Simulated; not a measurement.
Kinetic energies: the exact non-interacting value of the Kohn-Sham orbitals and orbital-free approximations, in hartree. Species: Rn3+ [Hg] 6p3; Fe24+ [He]; Zn2+ [Ar] 3d10. Method: non-relativistic Kohn-Sham, exchange-only PBE, spin-polarised, spherical densities, point nucleus; computed with a radial shooting solver on a logarithmic mesh with Libxc functionals. Every spin shell is full or empty, so the densities are truly spherical. Functionals are evaluated on that one density, not self-consistently.

functional         Rn3+    Fe24+     Zn2+
exact           21863.2  659.534  1776.80
Thomas-Fermi      20880   604.33   1663.8
von Weizsacker   7554.2   659.53   877.46
TF + vW           28434   1263.9   2541.2
TF + vW/9         21720   677.61   1761.3
LC94              21871   674.28   1774.8
APBEK             21876   673.26   1776.4
revAPBEK          21905   679.14   1780.6
Thakkar           21692   675.58   1766.9
Pearson           21688   644.12   1753.6
LKT               25252   1072.3   2192.0
DePristo-Kress    21823   678.81   1773.2
Ernzerhof         21764   703.54   1768.2

Run times: 3 timed runs behind this needed 0.04 to 0.28 s of wall time each, on one thread of Arm Neoverse V2. The hosts were shared with other jobs.
